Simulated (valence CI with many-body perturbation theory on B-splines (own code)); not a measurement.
## Db⁴²⁺: input, log and results

Calculated by relativistic CI+MBPT: three valence electrons over a frozen Dirac-Fock core [Kr] 4d10 4f14, radial functions for each j: 11 s, 11 p, 9 d, 7 f, 5 g, 2 h, 1 i, with the one-electron correlation potential Σ1 (screened to all orders), the two-electron term Σ2, the three-electron term Σ3, Breit, model QED; selected single and double excitations, second order for the rest (own B-spline code, finite nucleus).

Command, and the settings that its task file holds:

```sh
python run_cv.py task.json out
```

```
atom Db  Z=105  mass_number=268  rms_radius_fm=5.9599
core [Kr] 4d10 4f14
valence 5s2 5p1
avg = 1
basis = L
breit = 1
cap = 40000
capref = 1200
cscale = 1
de = 0.0
dress = 0
eps = 2e-08
h = 0.27
hh = 1
l2 = 3
lcore = 6
maxit = 60
n2 = 5
natural = 1
nlev = 60
nno = [7, 7, 6, 5, 4, 2, 1]
nroot = 26
nsp = [4, 4, 3, 2, 1, 0, 0]
pt2 = 1
qed = 1
rpa = 1
s1 = 1
s2 = 1
s3 = 1
screen = 1
tol = 2e-05
```

It took 79 s on 1 thread of Intel(R) Xeon(R) Platinum 8488C (Sapphire Rapids), with other jobs on the host.

Log. The first blocks belong to the next ion, which gives the ionisation energy. Fields: 2J, parity (1 odd), roots, reference size, generating configurations, candidates as configurations/state functions, variational space P, stored matrix elements, Davidson steps; e2 is the range of second-order energies in hartree. The first line gives the box (bohr), its intervals, the orbitals and the steps of their self-consistent field. Window is the range of levels sought, series limit the energy at which the first omitted orbital would enter, core excitation an estimate of the first excitation out of the core, left out the lowest levels not solved, and shifts from estimates the range by which levels moved from their first estimate, all in cm⁻¹.

```
rmax 4.4 intervals 58 orbitals 81 references ['5s2 5p', '5s 5p2', '5s2 5d', '5s2 5f', '5p3'] scf 3 t 1.8
2J=0 par=0 roots 2 ref 18 generators 2 cand 364/364 P 332/332 nnz 0 it 0
2J=0 par=0 roots 2 ref 18 generators 4 cand 50/50 P 366/366 nnz 0 it 0
   second order: generators 6 cand 16/16 e2 -0.00000 -0.00000
reference levels 683, estimated 18, window 2535236 1/cm; series limit 8447478, core excitation 3169046
2J=1 par=1 roots 2 ref 47 generators 3 cand 2886/4321 P 1604/2360 nnz 0 it 4
2J=1 par=1 roots 2 ref 47 generators 8 cand 4903/7620 P 2077/3098 nnz 1.7e+06 it 4
   second order: generators 10 cand 4430/6882 e2 -0.00001 -0.00000
2J=1 par=0 roots 3 ref 48 generators 4 cand 2804/4268 P 1898/2805 nnz 1.5e+06 it 4
2J=1 par=0 roots 3 ref 48 generators 8 cand 3425/5231 P 2442/3604 nnz 2.3e+06 it 4
   second order: generators 13 cand 4753/7287 e2 -0.00001 -0.00000
2J=3 par=1 roots 2 ref 77 generators 4 cand 5322/11410 P 1905/3623 nnz 2.1e+06 it 3
2J=3 par=1 roots 2 ref 77 generators 8 cand 4763/10364 P 2441/4653 nnz 3.3e+06 it 4
   second order: generators 13 cand 5589/12814 e2 -0.00002 -0.00001
2J=3 par=0 roots 3 ref 79 generators 4 cand 3890/7720 P 2110/4177 nnz 2.9e+06 it 4
2J=3 par=0 roots 3 ref 79 generators 10 cand 5962/13339 P 2784/5575 nnz 4.9e+06 it 4
   second order: generators 13 cand 6584/15292 e2 -0.00001 -0.00001
2J=5 par=0 roots 2 ref 87 generators 4 cand 4501/10512 P 1891/4033 nnz 2.8e+06 it 4
2J=5 par=0 roots 2 ref 87 generators 9 cand 8135/21698 P 2618/5674 nnz 5.2e+06 it 4
   second order: generators 13 cand 7408/20057 e2 -0.00002 -0.00001
left out: unestimated 3675477, estimated 3304478, shifts from estimates -10 to 5
operators 7.3
```

The Davidson iterations converged.

No measured spectrum was set against this ion. As an estimate, large intervals hold to a few tenths of a per cent, small ones and those within an open d or f shell to about a per cent. The list stops below the first excitations out of the core. The start configuration was taken from a lighter ion of the sequence.

| Property | Result |
| --- | --- |
| Valence energy | -208.573 hartree |
| Ionisation energy | 1783.9 eV |
| Reference configurations for the orbitals | 5s2 5p, 5s 5p2, 5s2 5d, 5s2 5f, 5p3 |
| Radial orbitals | 81 |
| Box radius | 4.383 bohr |
| Largest variational space | 5674 |
| Lowest levels | (5s^2 5p1/2) J=1/2 0, (5s 5p1/2^2) J=1/2 778550, (5s^2 5p3/2) J=3/2 1422300, (5s 5p1/2 5p3/2) J=3/2 [a] 2112000, (5s 5p1/2 5p3/2) J=5/2 2167900, (5s 5p1/2 5p3/2) J=3/2 [b] 2236600, (5s 5p1/2 5p3/2) J=1/2 2242000 cm⁻¹ |

Levels are named by their leading jj configuration (3d3/2^4 stands for four electrons in 3d with j = 3/2), which in mixed levels can hold well under half, so a name can repeat and another be missing. Letters in brackets count levels of one name in rising energy.
